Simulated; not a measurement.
C8H24N4Ti, SMILES C[N](C)[Ti]([N](C)C)([N](C)C)[N](C)C, multiplicity 1. Heavy atoms are numbered as in [Ti:1]([N:2]([CH3:3])[CH3:4])([N:5]([CH3:6])[CH3:7])([N:8]([CH3:9])[CH3:10])[N:11]([CH3:12])[CH3:13].

Computed with PBE-D3(BJ)/def2-SVP.

Bond lengths of the relaxed neutral molecule (Å): Ti1–N2 1.919, Ti1–N5 1.919, Ti1–N8 1.919, Ti1–N11 1.919, N2–C3 1.447, N2–C4 1.443, N5–C6 1.447, N5–C7 1.443, N8–C9 1.447, N8–C10 1.443, N11–C12 1.443, N11–C13 1.447.

**Question.** How do the bond lengths change in the relaxed cation? (Estimate from the structure and the level; the computed values follow.)

**Answer.** 
```json
[
 {"bond": "Ti1–N2", "neutral (Å)": "1.919", "cation (Å)": "1.994"},
 {"bond": "Ti1–N5", "neutral (Å)": "1.919", "cation (Å)": "1.873"},
 {"bond": "Ti1–N8", "neutral (Å)": "1.919", "cation (Å)": "1.911"},
 {"bond": "Ti1–N11", "neutral (Å)": "1.919", "cation (Å)": "1.931"},
 {"bond": "N2–C3", "neutral (Å)": "1.447", "cation (Å)": "1.445"},
 {"bond": "N2–C4", "neutral (Å)": "1.443", "cation (Å)": "1.444"},
 {"bond": "N5–C6", "neutral (Å)": "1.447", "cation (Å)": "1.454"},
 {"bond": "N5–C7", "neutral (Å)": "1.443", "cation (Å)": "1.450"},
 {"bond": "N8–C9", "neutral (Å)": "1.447", "cation (Å)": "1.452"},
 {"bond": "N8–C10", "neutral (Å)": "1.443", "cation (Å)": "1.444"},
 {"bond": "N11–C12", "neutral (Å)": "1.443", "cation (Å)": "1.449"},
 {"bond": "N11–C13", "neutral (Å)": "1.447", "cation (Å)": "1.449"}
]
```
